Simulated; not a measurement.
Reaction (redistribution): `[CH3][AlH][SiH2][AlH2]` + `N=C[CH2][SnH3]` → `[AlH2][SiH2][CH2][SnH3]` + `[CH3][AlH][CH]=N`

Calculated with an electronic-structure code (gas phase, PBE0-D4/def2-TZVP geometries, no zero-point term in ΔE). CCSD(T)/CBS is the MP2 limit (def2-TZVPP, def2-QZVPP) plus CCSD(T) − MP2 in def2-TZVPP, frozen cores. def2 core potentials past Kr. For Sn outer-core shells are correlated without core-valence functions, which leaves a few kJ/mol of doubt a bond. Each species was taken in one conformer, which may not be the lowest. Close contacts that the SMILES don't draw, and that count in the energies: H···Al 1.96 Å in `[AlH2][SiH2][CH2][SnH3]`.

```
                  species  CCSD(T)/def2-TZVPP energy (Eh)
 `[CH3][AlH][SiH2][AlH2]`                      -815.86409
         `N=C[CH2][SnH3]`                      -348.56024
`[AlH2][SiH2][CH2][SnH3]`                      -788.11493
       `[CH3][AlH][CH]=N`                      -376.30986
```

(1) Work out ΔE.

Largest T1 diagnostic among the species: 0.013.

## Answers

(1) ΔE = (-788.11493) + (-376.30986) − (-815.86409) − (-348.56024) = -0.00046 Eh = -0.01 eV. CCSD(T)/CBS gives -0.06 eV.

In def2-TZVPP, CCSD(T) changes the Hartree–Fock value by −0.17 eV (the triples alone add −0.02 eV) and MP2 changes it by −0.22 eV. The D4 term adds −0.09 eV with B3LYP and −0.05 eV with PBE0; it sums over pairs of atoms, weighted by their polarisabilities, and B3LYP, whose exchange is more repulsive, gets the larger term.

B3LYP here is the variant with VWN-RPA as its local correlation; programs differ in this.

Wall-clock times of runs on species here (10 to 13 atoms): PBE0-D4/def2-TZVPP single point (4 runs), 2.6 to 3.5 s each on 2 to 4 threads; MP2/def2-QZVPP single point (4 runs), 17 to 24 s each on 2 to 4 threads; CCSD(T)/def2-TZVPP single point (4 runs), 62 s to 2.7 min each on 2 to 4 threads; PBE0-D4/def2-TZVP vibrational analysis, 2 min on 2 threads. They ran on various Arm Neoverse and Intel Xeon processors. The hosts were shared, so the times are rough. The program was a development build.
